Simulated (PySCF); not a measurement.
Cl₂GeH₄Si, SMILES Cl[SiH]([GeH3])Cl. Heavy atoms are numbered as in [SiH:1]([Cl:2])([Cl:3])[GeH3:4]. Hydrogens are named by the atom that carries them.

The structure is a stationary point at ωB97X-D3(BJ)/def2-SVP. The structure was generated by enumeration, and PubChem lists no compound with its InChIKey, so it may never have been made.

The numbers are results of PBE/def2-TZVP (PySCF), not measurements.

ESP charges are fitted to the potential on shells at 1.4 to 2.0 van der Waals radii. Atomic charges (e), one atom of each kind:

```tsv
atom	ESP fit	meta-Löwdin	Löwdin	Mulliken
Si1 (SiH)	0.04	…	-0.54	0.36
Cl2	-0.08	…	0.24	-0.20
Ge4 (GeH3)	0.09	…	0.21	-0.02
H on Si1	0.04	-0.07	-0.03	0.00
H on Ge4	-0.01	-0.02	-0.04	0.02
```

Fill in the missing entries. (The exact figures need the calculation; the answer reports its results.)


- Si1 (SiH), meta-Löwdin: 0.61
- Cl2, meta-Löwdin: -0.27
- Ge4 (GeH3), meta-Löwdin: 0.06
